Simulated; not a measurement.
Input:
A basis named .json is the Basis Set Exchange file of that set.

Input:
```yaml
crystal:
  periodic: [false, false, false]
  atoms:
    - {symbol: Te, position_ang: [-0.00222639, -0.01879001, 0.32322704]}
    - {symbol: F, position_ang: [1.35229803, -0.75173524, -0.65903022]}
    - {symbol: F, position_ang: [0.01331367, 1.59534830, -0.53181124]}
    - {symbol: F, position_ang: [-1.35274809, -0.73504857, -0.67669258]}
basis:
  gaussian:
    orbitals: def2-QZVPP.json
    fitting: {mean_field: def2-universal-jkfit, correlation: def2-QZVPP-RIFIT.json}
total_charge: 1
magnetization: {spin_polarized: false}
correlation: {method: mp2, electrons: outside_noble_gas}
```

**Question.** Which total energy does the run end on?

**Answer.** -566.14647 Eh (RI-MP2/def2-QZVPP). The basis has 253 functions.
